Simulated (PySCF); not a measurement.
Values are calculated unless marked as measured or tabulated.
## CH6ClGe2

The system: CH6ClGe2, a small molecule (built as: C site whose three back bonds go to GeH3, GeH3, Cl); neutral, doublet. The structure, one conformer, was relaxed in the gas phase by PBE0-D3(BJ)/def2-SVP. No frequency run checks that it is a minimum.

SMILES: Cl[C]([GeH3])[GeH3]

```xyz
10

C     0.243   -0.450    0.605
Ge   -1.362    0.639    0.629
Ge    1.569   -0.622   -0.801
Cl    0.547   -1.371    2.035
H    -2.591   -0.263    0.844
H    -1.473    1.377   -0.715
H    -1.279    1.651    1.787
H     1.637   -2.088   -1.268
H     2.949   -0.208   -0.258
H     1.163    0.288   -1.973
```
Atom numbers follow the order of the file, from 1.

EPR values by unrestricted B3LYP, IGLO-III on C Cl, def2-TZVP-core on Ge, pcH-1 on H (-core: s and p functions uncontracted, three tight s functions added).

(1) Predict g and the largest hyperfine couplings. Where does the spin sit?

(2) How do the isotropic couplings move with BHandHLYP?

## Answers

(1) g = 2.0008, 2.0071, 2.0097. The spin sits on C1 (85 %, bonded to 1 Cl + 2 Ge) by Mulliken populations.
```json
{"atom": "C1", "isotope": "13C", "isotropic (MHz)": "99.6", "dipolar, principal values (MHz)": "-72.6, -70.1, 142.7"}
{"atom": "Cl4", "isotope": "35Cl", "isotropic (MHz)": "6.2", "dipolar, principal values (MHz)": "-30.9, -22.5, 53.5"}
{"atom": "H7", "isotope": "1H", "isotropic (MHz)": "53.5", "dipolar, principal values (MHz)": "-2.5, -2.2, 4.7"}
{"atom": "H8", "isotope": "1H", "isotropic (MHz)": "53.3", "dipolar, principal values (MHz)": "-2.6, -2.2, 4.8"}
{"atom": "H9", "isotope": "1H", "isotropic (MHz)": "51.2", "dipolar, principal values (MHz)": "-2.5, -2.2, 4.7"}
{"atom": "H5", "isotope": "1H", "isotropic (MHz)": "51.2", "dipolar, principal values (MHz)": "-2.6, -2.2, 4.8"}
```

(2) C1 99.6 to 134.4 MHz, Cl4 6.2 to 10.6 MHz, H7 53.5 to 50.5 MHz, H8 53.3 to 50.3 MHz.

Hyperfine couplings lack scalar relativity, which matters from Cu on.

Timing: of two timed runs behind this (inputs of 10 atoms), the shorter needed 2.6 min of wall time and the longer 2.8 min, on one thread of Intel Xeon 6975P-C. The hosts were shared with other jobs.
